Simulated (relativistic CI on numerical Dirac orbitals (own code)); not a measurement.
## Line list: Electric-dipole lines, Cn CV

Calculated at this level of theory: Dirac-Coulomb-Breit CI, KLI orbitals optimised for each configuration, model QED, unscaled Slater integrals (own radial code, finite nucleus).

Configuration list (outside the closed core 1s2): 2s2 2p4, 2s 2p5, 2p6, 2s2 2p3 3s, 2s2 2p3 3p, 2s2 2p3 3d, 2p5 3s, 2s 2p4 3s, 2p5 3p, 2p5 3d, 2s2 2p3 4s, 2s 2p4 3p, 2s2 2p3 4p, 2s2 2p2 3s2, 2s2 2p3 4d, 2s2 2p3 4f. Levels of other configurations are missing.

```
λ vac (Å)                   Lower                   Upper   A (s⁻¹)  log gf  S velocity/length
   0.3694        2s2 2p4 3P_2 [1]   2s2 2p3 3d 3P°_1 [92]  1.16e+16   -0.15               0.99
   0.3695        2s2 2p4 1S_0 [2]   2s2 2p3 3d 3D°_1 [94]  1.19e+16   -0.14               0.99
   0.3695        2s2 2p4 3P_2 [1]   2s2 2p3 3d 3D°_2 [91]  1.14e+16    0.07               0.99
   0.3696        2s2 2p4 3P_2 [1]   2s2 2p3 3d 3F°_3 [90]  1.08e+16    0.19               0.99
   0.4035        2s2 2p4 3P_2 [1]    2s 2p4 3p 3D°_3 [67]  3.89e+15   -0.18               0.99
   0.4073        2s2 2p4 3P_2 [1]   2s2 2p3 4d 3D°_3 [53]  4.29e+15   -0.13               0.99
   0.5352        2s2 2p4 3P_1 [3]  2s2 2p3 3d 3P°_2 [116]  4.47e+15   -0.02               0.99
   0.5354        2s2 2p4 1D_2 [4]  2s2 2p3 3d 3F°_3 [115]  5.08e+15    0.18               0.99
   0.5370        2s2 2p4 1D_2 [4]  2s2 2p3 3d 3P°_2 [113]  6.83e+15    0.17               0.99
   0.5371        2s2 2p4 3P_1 [3]  2s2 2p3 3d 3S°_1 [111]  8.17e+15    0.03               0.99
   0.5371        2s2 2p4 3P_1 [3]  2s2 2p3 3d 3D°_2 [110]  6.56e+15    0.15               0.99
   0.5372        2s2 2p4 1D_2 [4]  2s2 2p3 3d 1F°_3 [112]  1.04e+16    0.50               0.99
   0.5380        2s2 2p4 3P_2 [1]   2s2 2p3 3d 3D°_3 [23]  1.31e+16    0.60               0.99
   0.5385        2s2 2p4 3P_2 [1]   2s2 2p3 3d 3D°_2 [21]  5.78e+15    0.10               0.99
   0.5401        2s2 2p4 1S_0 [2]   2s2 2p3 3d 1P°_1 [25]  8.00e+15    0.02               0.99
   1.0312        2s2 2p4 3P_2 [1]        2s 2p5 1P°_1 [6]  1.64e+15   -0.11               0.98
   1.0329    2s2 2p3 3s 3P°_2 [7]     2s 2p4 3s 3P_2 [69]  1.53e+15    0.09               1.02
   1.0351    2s2 2p3 3p 3D_3 [11]   2s 2p4 3p 3D°_3 [106]  1.41e+15    0.20               1.02
   1.0360     2s2 2p3 3p 3D_2 [9]    2s 2p4 3p 3D°_2 [73]  1.70e+15    0.14               1.02
   1.0456        2s2 2p4 3P_2 [1]        2s 2p5 3P°_2 [5]  9.41e+14   -0.11               0.98
   1.5058    2s2 2p3 3p 3D_3 [11]   2s2 2p3 4d 3F°_4 [51]  8.30e+14    0.40               0.99
   1.5361   2s2 2p3 3d 3D°_2 [16]    2s2 2p3 4f 3F_3 [55]  1.37e+15    0.53               1.00
   1.5374   2s2 2p3 3d 3F°_3 [17]    2s2 2p3 4f 3G_4 [56]  1.69e+15    0.73               1.00
   1.6344  2s2 2p3 3d 3G°_5 [101]   2s2 2p3 4f 3H_6 [182]  1.69e+15    0.94               1.00
   1.6365   2s2 2p3 3d 3F°_4 [20]    2s2 2p3 4f 3G_5 [62]  1.69e+15    0.87               1.00
   1.6408   2s2 2p3 3d 3D°_2 [21]    2s2 2p3 4f 3F_3 [63]  1.37e+15    0.59               1.00
   1.6458   2s2 2p3 3d 3D°_3 [23]    2s2 2p3 4f 3F_4 [61]  1.50e+15    0.74               1.00
   1.6501   2s2 2p3 3d 1P°_1 [25]    2s2 2p3 4f 1D_2 [64]  1.32e+15    0.43               1.00
   3.6008    2s2 2p3 3s 3P°_2 [7]    2s2 2p3 3p 3D_3 [11]  1.48e+14    0.30               1.02
   3.6204     2s2 2p3 3p 3D_2 [9]   2s2 2p3 3d 3F°_3 [17]  1.08e+14    0.17               1.03
```

Terms are leading LS components. Brackets give the number of a level in order of energy, since labels repeat. The list gives strong lines, with weight on those to low levels, among the lowest 200 of 291 levels, so that lines to higher ones, which can be the strongest, are missing. Levels whose partners in the same complex of configurations lie outside the list can be far off, and so can their lines. Rates are taken at the computed energies, electric ones in the length gauge. A velocity-to-length ratio far from 1 marks an uncertain rate.

At this charge energies of transitions that change n are usually good to better than 1 %, and those within a shell (Δn = 0) to a few per cent.

LS names give the leading component of a level, which can be under half, so a name can repeat, a term be missing and a line seem to break the LS rules.

Cost: the run behind this took 1.1 s (wall time) on one thread (processor not recorded).
